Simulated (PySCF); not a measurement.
Intended: CdI (SMILES [Cd+][I]), charge +1, singlet, at a GFN2-xTB geometry (such geometries of metal compounds can be far from the true shape) (core potentials on Cd, I), WB97X/def2-SVP, TDA in PySCF.

Input for PySCF:
```python
from pyscf import gto, scf, dft, tdscf

mol = gto.M(
    atom='''
Cd   -0.00000000   -0.00000000   -1.34136031
I     0.00000000    0.00000000    1.21481689
''',
    basis='def2-svp',
    ecp={'Cd': 'def2-svp', 'I': 'def2-svp'},
    charge=1,
    verbose=4,
)

mf = dft.RKS(mol)
mf.xc = 'wb97x'
mf.kernel()
td = mf.TDA()
td.nstates = 5
td.max_cycle = 1
td.kernel()
td.analyze(verbose=3)
```

What the program printed (banner, timings and long lists left out):

```
  HOMO = -0.225626806623346  LUMO = -0.213900616719116  gap/eV = 0.31909
cycle= 2 E= -464.542820262997  delta_E= -0.676  |g|= 1.77  |ddm|= 5.98
  HOMO = -0.614829369661936  LUMO = -0.297879359621668  gap/eV = 8.62465
cycle= 3 E= -465.174788438748  delta_E= -0.632  |g|= 0.387  |ddm|= 2.49
  HOMO = -0.53421731956774  LUMO = -0.315736707232583  gap/eV = 5.94516
cycle= 4 E= -465.219604660283  delta_E= -0.0448  |g|= 0.108  |ddm|= 0.766
  HOMO = -0.545837627468995  LUMO = -0.301609364507793  gap/eV = 6.64579
cycle= 5 E= -465.222710782907  delta_E= -0.00311  |g|= 0.0284  |ddm|= 0.131
  HOMO = -0.549370145060592  LUMO = -0.301741875947174  gap/eV = 6.73831
cycle= 6 E= -465.222996215236  delta_E= -0.000285  |g|= 0.00694  |ddm|= 0.0542
  HOMO = -0.550615164746283  LUMO = -0.301222766459476  gap/eV = 6.78631
cycle= 7 E= -465.223048461596  delta_E= -5.22e-05  |g|= 0.00267  |ddm|= 0.022
  HOMO = -0.550177478877312  LUMO = -0.300918022569028  gap/eV = 6.78270
cycle= 8 E= -465.223058310313  delta_E= -9.85e-06  |g|= 0.000842  |ddm|= 0.0132
  HOMO = -0.550239832989958  LUMO = -0.30089150461666  gap/eV = 6.78511
cycle= 9 E= -465.223059517993  delta_E= -1.21e-06  |g|= 0.00036  |ddm|= 0.0044
  HOMO = -0.550332984893152  LUMO = -0.300924704026163  gap/eV = 6.78675
cycle= 10 E= -465.223059617947  delta_E= -1e-07  |g|= 0.000105  |ddm|= 0.00123
  HOMO = -0.550365290879978  LUMO = -0.300925454554699  gap/eV = 6.78760
cycle= 11 E= -465.223059625932  delta_E= -7.98e-09  |g|= 1.56e-05  |ddm|= 0.000321
  HOMO = -0.550367764479188  LUMO = -0.300927095212161  gap/eV = 6.78763
cycle= 12 E= -465.223059626082  delta_E= -1.5e-10  |g|= 3.35e-06  |ddm|= 4.27e-05
  HOMO = -0.550368835004527  LUMO = -0.300927053274114  gap/eV = 6.78766
Extra cycle  E= -465.223059626088  delta_E= -6.25e-12  |g|= 1.55e-06  |ddm|= 8.69e-06
converged SCF energy = -465.223059626088

******** <class 'pyscf.tdscf.rks.TDA'> for <class 'pyscf.dft.rks.RKS'> ********
nstates = 5 singlet
deg_eia_thresh = 1.000e-03
wfnsym = None
conv_tol = 1e-05
eigh lindep = 1e-12
eigh level_shift = 0
eigh max_cycle = 1

TD-SCF states [0, 1, 2, 3, 4] not converged.
Excitation energies (eV)
[2.05512098 2.05512098 5.04411801 6.27782278 6.28403211]

** Singlet excitation energies and oscillator strengths **
Excited State   1:      2.05512 eV    603.29 nm  f=0.0022
Excited State   2:      2.05512 eV    603.29 nm  f=0.0022
Excited State   3:      5.04412 eV    245.80 nm  f=0.3165
Excited State   4:      6.27782 eV    197.50 nm  f=0.0000
Excited State   5:      6.28403 eV    197.30 nm  f=0.0000
```

Q: Find the mistake and give the fix.

A: td.max_cycle is too small. The run doesn't converge: `TD-SCF states [0, 1, 2, 3, 4] not converged.`. Mend: leave the default.
```diff
 td.nstates = 5
-td.max_cycle = 1
 td.kernel()
```
The mended run converges to -465.22306 Eh.
